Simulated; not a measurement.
All-electron atom: V III in [Ar] 3d2 4p1 (not the ground configuration). Method: scalar-relativistic Kohn-Sham, r2SCAN, spin-polarised, spherical densities, finite nucleus; open shells are filled with parallel spins first; meta-GGA in the generalised Kohn-Sham scheme; Fermi nuclear charge, rms radius 3.6002 fm; computed with a radial shooting solver on a logarithmic mesh with Libxc functionals.

Normalised radial functions P(r) = r R(r), r in bohr:

```
   r/bohr * 3s up (the largest magnitude, 1.13, reaches the edge; | marks zero)
 0.003263                             | *
 0.004868                             |  *
 0.007263                             |   *
  0.01092                             |    *
  0.01629                             |     *
  0.02431                             |       *
  0.03626                             |       *
   0.0541                             |     *
   0.0807                             |*
   0.1204                      *      |
    0.181               *             |
   0.2701                 *           |
   0.4029                             |  *
   0.6011                             |                     *
   0.8967                             |                          *
    1.338                             |               *
    1.996                             |    *
    3.001                             *
    4.477                             *
    6.679                             *
    9.964                             *
```

3s up: eigenvalue -98.114 eV, 2 radial nodes at r = 0.0870, 0.379 bohr, <r> = 0.937 bohr, 90 % of the charge inside 1.40 bohr.

Timing: the calculation behind this took 0.13 s of wall time on one thread (processor not recorded).
